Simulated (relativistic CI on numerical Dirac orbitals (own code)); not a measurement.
Computed by Dirac-Coulomb-Breit CI, KLI orbitals optimised for each configuration, model QED (radiative potential, 1s self-energy scaled to tabulated hydrogen-like ionisation energies), unscaled Slater integrals (own radial code, finite nucleus).

Configurations in the expansion (outside the closed core [Ar] 3d10 4s2): 4p6.4d10.4f14, 4p6.4d10.4f13.5s, 4p6.4d10.4f12.5s2, 4p6.4d10.4f13.5p, 4p6.4d10.4f12.5s.5p, 4p6.4d10.4f13.5d, 4p6.4d10.4f12.5p2, 4p6.4d10.4f12.5s.5d, 4p6.4d9.4f14.5s, 4p6.4d9.4f13.5s2, 4p6.4d10.4f12.5p.5d, 4p6.4d10.4f13.5f, 4p6.4d9.4f13.5s.5p, 4p6.4d9.4f14.5p, 4p6.4d10.4f13.6s, 4p6.4d10.4f12.5d2, 4p6.4d10.4f13.5g, 4p6.4d9.4f13.5p2, 4p6.4d10.4f13.6p, 4p6.4d9.4f13.5s.5d, 4p6.4d8.4f14.5s2, 4p5.4d10.4f13.5s2, 4p6.4d9.4f14.5d, 4p6.4d10.4f13.6d, 4p6.4d9.4f13.5p.5d, 4p6.4d10.4f13.6f, 4p5.4d10.4f14.5s, 4p6.4d8.4f14.5s.5p, 4p5.4d10.4f13.5s.5p, 4p6.4d10.4f13.7s, 4p6.4d9.4f14.5f, 4p6.4d10.4f13.7p, 4p6.4d9.4f13.5d2, 4p6.4d8.4f14.5p2, 4p6.4d8.4f14.5s.5d, 4p5.4d10.4f13.5p2. Levels of other configurations are missing.

At this charge energies of transitions that change n are usually good to better than 1 %, and those within a shell (Δn = 0) to a few per cent.

Outline of the computed level scheme of Bk XXXVIII. Lowest level of each configuration: 4p6.4d10.4f14 1S_0 at 0.000 eV; 4p6.4d10.4f13.5s 3F°_4 at 220.516 eV; 4p6.4d10.4f13.5p 3D_3 at 300.133 eV; 4p6.4d10.4f12.5s2 3H_6 at 450.648 eV; 4p6.4d10.4f12.5s.5p 5G°_6 at 521.019 eV; 4p6.4d10.4f13.5d 3P°_2 at 528.746 eV.

Some strong electric-dipole decays among the lowest 45 levels: 4p6.4d10.4f13.5d 3H°_5 → 4p6.4d10.4f13.5p 3G_4 (1.4e+12 s⁻¹); 4p6.4d10.4f13.5d 3P°_2 → 4p6.4d10.4f13.5p 3D_3 (1.2e+12 s⁻¹); 4p6.4d10.4f13.5d 3F°_3 → 4p6.4d10.4f13.5p 3D_3 (1.0e+12 s⁻¹); 4p6.4d10.4f13.5d 3G°_4 → 4p6.4d10.4f13.5p 3G_4 (8.1e+11 s⁻¹); 4p6.4d10.4f13.5p 3G_5 → 4p6.4d10.4f13.5s 3F°_4 (7.0e+11 s⁻¹); 4p6.4d10.4f13.5p 3G_4 → 4p6.4d10.4f13.5s 3F°_3 (7.0e+11 s⁻¹); 4p6.4d10.4f13.5p 1D_2 → 4p6.4d10.4f13.5s 1F°_3 (6.6e+11 s⁻¹); 4p6.4d10.4f13.5p 3D_1 → 4p6.4d10.4f13.5s 3F°_2 (6.6e+11 s⁻¹).

LS names give the leading component of a level, which can be under half, so a name can repeat, a term be missing and a line seem to break the LS rules.

Cost: the calculation behind this took 6.3 s on one thread (processor not recorded).
